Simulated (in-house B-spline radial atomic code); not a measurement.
## Ionising the francium ion Fr⁵⁺ with different functionals

Computed with a radial B-spline atomic code at the basis-set limit: scalar-relativistic (spin-free X2C) Hamiltonian, Fermi nucleus of rms radius 5.6951 fm, spin-polarised at highest spin, spherical fractional occupations for the functionals, the average over the highest-spin determinants for Hartree-Fock. The ionisation energy is the difference of two self-consistent energies, [Xe] 4f14 5d10 6s2 6p2 → [Xe] 4f14 5d10 6s2 6p1, without Breit or QED terms; ε is the level of the shell that loses the electron (its least bound occupied spin orbital). There is no spin-orbit coupling in this Hamiltonian.

Hybrids are left out here: with spherical fractional occupations of an open shell their exact exchange keeps a self-interaction that integer-occupation calculations don't have.

```tsv
method	rung	ΔSCF (eV)	-ε(6p) (eV)
Hartree-Fock	Hartree-Fock	64.10	64.36
LDA VWN5	LDA	65.18	59.61
LDA PW92	LDA	65.16	59.60
LDA exchange-only	LDA	63.93	58.41
PBE	GGA	64.83	59.35
PBEsol	GGA	64.94	59.45
BLYP	GGA	64.73	59.16
RPBE	GGA	64.74	59.29
PW91	GGA	64.94	59.45
BP86	GGA	65.00	59.49
AM05	GGA	64.93	59.43
OLYP	GGA	64.84	59.41
TPSS	meta-GGA	64.74	59.33
SCAN	meta-GGA	65.12	59.86
r2SCAN	meta-GGA	65.05	59.74
revTPSS	meta-GGA	64.76	59.38
```

Problem. How do they compare with the NIST value?

Solution. NIST lists 67 eV ± 2 (tabulated theory, ground level to ground level). Errors run from -3.07 to -1.82 eV; all lie within about twice that uncertainty, so the table can't rank the methods. Hartree-Fock also lacks correlation.

Time and hardware: 16 timed runs behind this needed 0.22 to 0.43 s of wall time each (median 0.27 s), on one thread (processor not recorded).
